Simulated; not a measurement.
Reactions of C$_{2}$H$_{9}$AsSi, SMILES `C[SiH2]C[AsH2]`.

Program: an electronic-structure code. Geometries: PBE0-D4/def2-TZVP. ΔE: electronic, gas phase. CCSD(T)/CBS adds triple-zeta CCSD(T) − MP2 to the extrapolated MP2 energy (def2 sets, frozen cores). This one scheme is used for every species, atoms too. Functionals use def2-TZVPP. Open shells (•) are unrestricted, without spin–orbit coupling. Spin–orbit coupling would lower the free atoms: a little for C, Si. Bonds to As, Ge, Se are less sure, by a few kJ/mol each and by 10 to 20 or more in all where they break to atoms, as the def2 sets lack core-valence functions. Scalar relativity is left out up to krypton. Each species was taken in one conformer, which may not be the lowest.

| reaction | PBE0-D4 (kcal/mol) | PBE-D4 (kcal/mol) | ωB97X-V (kcal/mol) | CCSD(T)/CBS(def2) (kcal/mol) |
| --- | --- | --- | --- | --- |
| `C[SiH2]C[AsH2]` + H₂O → `O[SiH2]C[AsH2]` + CH₄ | -23.0 | -22.9 | -24.5 | -24.0 |
| `C[SiH2]C[AsH2]` → As• + 2 C• + 9 H• + Si• | 1029.9 | 1037.8 | 1040.2 | 1033.2 |
| `C[SiH2]C[AsH2]` → `C[SiH2][AsH2]` + `[CH2]` (triplet) | 97.4 | 99.3 | 101.7 | 99.5 |
| `C[SiH2]C[AsH2]` + `S[S][GeH3]` → `[GeH3][S]S[AsH2]` + `C[SiH2]C` | -14.1 | -15.2 | -12.4 | -12.7 |
| `C[SiH2]C[AsH2]` + H₂O → `OC[AsH2]` + `C[SiH3]` | 24.4 | 22.9 | 23.0 | 26.3 |
| `C[SiH2]C[AsH2]` + `C[SeH]` → `C[Se][AsH2]` + `C[SiH2]C` | -16.8 | -17.2 | -15.4 | -15.4 |
| `C[SiH2]C[AsH2]` + `BO` → `BOC[SiH2]C` + `[AsH3]` | 17.4 | 16.3 | 16.1 | 18.5 |
| `C[SiH2]C[AsH2]` + `O[SiH3]` → `[SiH3]O[AsH2]` + `C[SiH2]C` | -0.1 | -0.7 | -2.1 | 0.0 |
| `C[SiH2]C[AsH2]` → `[SiH3]C[AsH2]` + `[CH2]` (triplet) | 113.2 | 115.0 | 115.9 | 113.7 |
| `C[SiH2]C[AsH2]` + CH₃SH → `CS[AsH2]` + `C[SiH2]C` | -12.4 | -13.0 | -11.3 | -11.0 |

Largest T1 diagnostic: 0.014, for `BO`.

Wall times of runs on species here (3 to 14 atoms): PBE-D4/def2-TZVPP single point (21 runs), 0.25 to 10 s each; wB97X-V/def2-TZVPP single point (21 runs), 0.5 to 21 s each; PBE0-D4/def2-TZVP relaxation (21 runs), 0.8 s to 2.2 min each; PBE0-D4/def2-TZVP vibrational analysis (19 runs), 0.8 s to 3.7 min each. They ran on 2 to 4 threads of various AMD EPYC, Arm Neoverse and Intel Xeon processors (where recorded). Some hosts were shared, so the times are rough. The program was a development build.
